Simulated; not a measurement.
Reactions of BGeH$_{6}$NO$_{2}$ (`[NH2][GeH2][B](O)O`).

Program: an electronic-structure code. Geometries: PBE0-D4/def2-TZVP. ΔE: electronic, gas phase. CCSD(T)/CBS adds triple-zeta CCSD(T) − MP2 to the extrapolated MP2 energy (def2 sets, frozen cores). This one scheme is used for every species, atoms too. DFT in def2-TZVPP. B3LYP here is the variant with VWN-RPA as its local correlation; programs differ in this. Open shells (•) are unrestricted, without spin–orbit coupling. Spin–orbit coupling would lower the free atoms: a little for B, O; clearly for Ge. For Ge, Se outer-core shells are correlated without core-valence functions, so the limit isn't a true one: a few kJ/mol of doubt a bond, and 10 to 20 or more in all where bonds break to atoms. Scalar relativity is left out up to krypton. One conformer a species, not always the lowest.

| reaction | B2PLYP (eV) | PBE0-D4 (eV) | B3LYP-D4 (eV) | PBE-D4 (eV) | CCSD(T)/CBS(def2) (eV) |
| --- | --- | --- | --- | --- | --- |
| `[NH2][GeH2][B](O)O` + CH₄ → `[CH3][GeH2][B](O)O` + NH₃ | 0.24 | 0.18 | 0.24 | 0.18 | 0.19 |
| `[NH2][GeH2][B](O)O` + H–F → `[NH2][GeH2][F]` + `OBO` | -1.13 | -0.93 | -1.06 | -0.90 | -0.96 |
| `[NH2][GeH2][B](O)O` → `[NH2][GeH]` + `OBO` | 0.50 | 0.74 | 0.46 | 0.62 | 0.64 |
| `[NH2][GeH2][B](O)O` + `CC[SeH]` → `CC[Se]B(O)O` + `[NH2][GeH3]` | -0.71 | -0.71 | -0.70 | -0.66 | -0.73 |
| `[NH2][GeH2][B](O)O` + HCl → `OB(O)Cl` + `[NH2][GeH3]` | -1.05 | -1.00 | -1.01 | -0.94 | -0.98 |
| `[NH2][GeH2][B](O)O` + `[CH3][Al]([CH3])[OH]` → `[CH3][Al]([CH3])[O]B(O)O` + `[NH2][GeH3]` | -1.54 | -1.46 | -1.53 | -1.34 | -1.49 |
| `[NH2][GeH2][B](O)O` + `O[Si](Cl)(Cl)Cl` → `OB(O)O[Si](Cl)(Cl)Cl` + `[NH2][GeH3]` | -1.45 | -1.38 | -1.47 | -1.27 | -1.41 |
| `[NH2][GeH2][B](O)O` + H₂S → `OB(O)S` + `[NH2][GeH3]` | -0.71 | -0.70 | -0.68 | -0.65 | -0.67 |
| `[NH2][GeH2][B](O)O` → `[GeH2]` + `NB(O)O` | 0.55 | 0.72 | 0.47 | 0.71 | 0.68 |
| `[NH2][GeH2][B](O)O` → B• + Ge• + 6 H• + N• + 2 O• | 40.69 | 40.87 | 41.04 | 41.85 | 41.22 |

Largest T1 diagnostic: 0.015, for `[NH2][GeH]`.

Wall times of runs on species here (2 to 15 atoms): PBE-D4/def2-TZVPP single point (21 runs), 0.2 to 8.5 s each on 2 to 4 threads, plus one NVIDIA H100 GPU for 3 of the runs; B3LYP-D4/def2-TZVPP single point (21 runs), 0.25 to 11 s each on 2 to 4 threads, plus one NVIDIA H100 GPU for 3 of the runs; CCSD(T)/def2-TZVPP single point (21 runs), 0.25 s to 5.9 min each on 2 to 4 threads, plus one NVIDIA H100 GPU for 5 of the runs; PBE0-D4/def2-TZVP vibrational analysis (17 runs), 1.2 s to 4.7 min each on 2 to 4 threads. They ran on AMD EPYC 7R13 or Arm Neoverse V2 (where recorded). Some hosts and some GPUs were shared, and the program was a development build.
